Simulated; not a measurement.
`B[CH](Cl)[GaH][OH]` + `[GaH2][SeH]` → `[OH][GaH][SeH]` + `B[CH](Cl)[GaH2]`  (redistribution)

Gas-phase electronic energies from the program, PBE0-D4/def2-TZVP geometries. CBS: MP2 limit from def2 TZ/QZ plus the TZ coupled-cluster correction, frozen cores. DFT in def2-TZVPP. B3LYP here is the variant with VWN-RPA as its local correlation; programs differ in this. For Ga, Se outer-core shells are correlated without core-valence functions, which leaves a few kJ/mol of doubt a bond. Scalar relativity is left out up to krypton. Each species was taken in one conformer, which may not be the lowest. Close contacts that the SMILES don't draw, and that count in the energies: Cl···B 2.10 Å in `B[CH](Cl)[GaH][OH]`; Ga···Cl 2.52 Å in `B[CH](Cl)[GaH2]`.

Q: Is it downhill or uphill in electronic energy at CCSD(T)/CBS, and by how much? (Estimate.)

A: The calculation gave: Downhill: ΔE = -30.3 kJ/mol.

Q: What do these levels give: BLYP-D4, r2SCAN-D4, r2SCANh-D4, r2SCAN0-D4, CAM-B3LYP-D4, B2PLYP, B3LYP, BHLYP, CCSD(T)/def2-SVP, HF/def2-TZVPP, SCS-MP2/def2-TZVPP, CCSD/CBS(def2)? (An estimate is asked.)

A: Computed: BLYP-D4 -33.1, r2SCAN-D4 -35.6, r2SCANh-D4 -34.5, r2SCAN0-D4 -33.0, CAM-B3LYP-D4 -30.1, B2PLYP -29.9, B3LYP -30.2, BHLYP -29.1, CCSD(T)/def2-SVP -23.7, HF/def2-TZVPP -25.7, SCS-MP2/def2-TZVPP -28.3, CCSD/CBS(def2) -29.2 kJ/mol.

Largest T1 diagnostic among the species: 0.014.

In def2-TZVPP, CCSD(T) changes the Hartree–Fock value by −3.7 kJ/mol (the triples alone add −1.0 kJ/mol) and MP2 changes it by −3.8 kJ/mol. Leaving LDA and LC-ωPBE aside and taking each functional with its dispersion term where it has one, the values, not all of them listed here, spread over 7.9 kJ/mol, from B97M-V to ωB97X-V. LDA lies −4.9 kJ/mol from PBE without D4.

Wall-clock times of runs on species here (5 to 10 atoms): BLYP-D4/def2-TZVPP single point (4 runs), 1.4 to 9.1 s each; CAM-B3LYP-D4/def2-TZVPP single point (4 runs), 2.4 to 10 s each; r2SCAN-D4/def2-TZVPP single point (4 runs), 3.5 to 13 s each; CCSD(T)/def2-SVP single point (4 runs), 2.4 to 15 s each; B97M-V/def2-TZVPP single point (4 runs), 6.5 to 19 s each; PBE0-D4/def2-TZVP vibrational analysis (4 runs), 51 s to 4.1 min each. They ran on 2 to 4 threads of Arm Neoverse V2 (where recorded). Some hosts were shared with other jobs. The program was a development build.
